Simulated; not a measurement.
Task: Predict a relaxed structure of Cu(NH3)(SMe) (CH₆CuNS), charge 0, singlet, at PBE0-D4/def2-SVP.

Result: 
```tsv
atom	x (Å)	y (Å)	z (Å)
Cu1	0.560	0.508	0.416
N2	0.437	0.576	2.373
H3	0.612	-0.332	2.806
H4	-0.481	0.886	2.695
H5	1.120	1.225	2.766
S6	0.770	0.498	-1.710
C7	-0.546	-0.656	-2.233
H8	-0.404	-1.671	-1.831
H9	-0.517	-0.727	-3.332
H10	-1.552	-0.306	-1.951
```
The metal has 2 neighbours: N 1.96 Å, S 2.14 Å. This is one stationary point.

Run time: the PBE0-D4/def2-SVP relaxation behind this (10 atoms in its input) took 12 s of wall time on 4 threads of Intel Xeon Platinum 8259CL. The host was shared, so the time is rough. The program was a development build.
